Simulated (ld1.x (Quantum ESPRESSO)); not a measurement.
**Pu (Z = 94): PAW pseudisation with PBE, non-relativistic reference atom.**

* Element: Pu
* Generator: ld1.x (Quantum ESPRESSO) 7.5
* Type: PAW
* Functional: PBE
* Relativity: non-relativistic
* Frozen core: [Xe] 4f14
* Valence charge: 26
* Reference configuration: 5d10 5f6 6s2 6p6 6d0 7s0 7p0 (charge +2)
* Partial waves: 6s (bound): rcut 2.20, rcutus 2.80 bohr; 7s (bound, empty): rcut 2.20, rcutus 2.80 bohr; 6p (bound): rcut 2.50, rcutus 2.95 bohr; 7p (bound, empty): rcut 2.50, rcutus 2.95 bohr; 5d (bound): rcut 1.10, rcutus 1.20 bohr; 6d (bound, empty): rcut 1.10, rcutus 1.20 bohr; 5f (bound): rcut 1.05, rcutus 1.40 bohr; 5f channel at 0.75 Ry: rcut 1.05, rcutus 1.40 bohr
* Local potential: all-electron potential smoothed inside 2.45 bohr (lloc = -1)
* Core correction: Bessel-smoothed model core, default radius (core density twice the valence density)
* Augmentation charge: BESSEL, radius 0.85 bohr

Poles of the logarithmic derivatives, all-electron (AE) and pseudo (PS). s: poles at -3.4, 1.9 (AE) and -3.4, 1.9, 4.6 (PS) Ry. p: poles at -2.2, 2.8 (AE) and -2.2, 3.0 (PS) Ry. d: poles at -0.3, 4.9 (AE) and -0.3 (PS) Ry. f: poles at -1.5, 2.3 (AE) and -1.5, 2.3 (PS) Ry. Test radius 3.20 bohr.

- Configuration tests: test run stopped at test 1 of 7 (negative rho)
- Lowest eigenvalue of the overlap operator: -0.04 (p channel); it is negative, so in a basis up to 400 Ry S is not positive definite and the file is unfit for use

The ghost test of this file was not conclusive. Its overlap operator is not positive definite in a basis up to 400 Ry (lowest eigenvalue p -0.04), so the file is unfit for use: the generalised eigenproblem breaks down once the basis is large enough, and its test numbers describe a broken file.

The calculation behind this needed 1.3 s on one thread (processor not recorded).
